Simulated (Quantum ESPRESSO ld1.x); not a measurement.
The numbers below are computed, except where a source is named.
Q: The aim is the plutonium ion Pu+ in [Rn] 5f6 7s1. This ld1.x (Quantum ESPRESSO 7.5) run was made with `OMP_NUM_THREADS=1 ld1.x < ld1.in > ld1.out`. Can the result be used? Name any fault.

```
 &input
    zed=94.0,
    iswitch=1,
    rel=1,
    dft='PBE',
    config='[Rn] 5f6 7s',
    prefix='ld1',
    max_out_wfc=37,
    file_charge='ld1.rho',
 /
```

Output (excerpt):

```
     Program LD1 v.7.5 starts

 %%%%%%%%%%%%%%%%%%%%%%%%%%%%%%%%%%%%%%%%%%%%%%%%%%%%%%%%%%%%%%%%%%%%%%%%%%%%%%
     Error in routine el_config (17):
     no occupancy field?
 %%%%%%%%%%%%%%%%%%%%%%%%%%%%%%%%%%%%%%%%%%%%%%%%%%%%%%%%%%%%%%%%%%%%%%%%%%%%%%

     stopping ...
```

A: No (refused). The line at issue: config='[Rn] 5f6 7s'. The program stops in el_config with "no occupancy field?": each term needs its occupation. The sound input gives -29570.821 hartree.
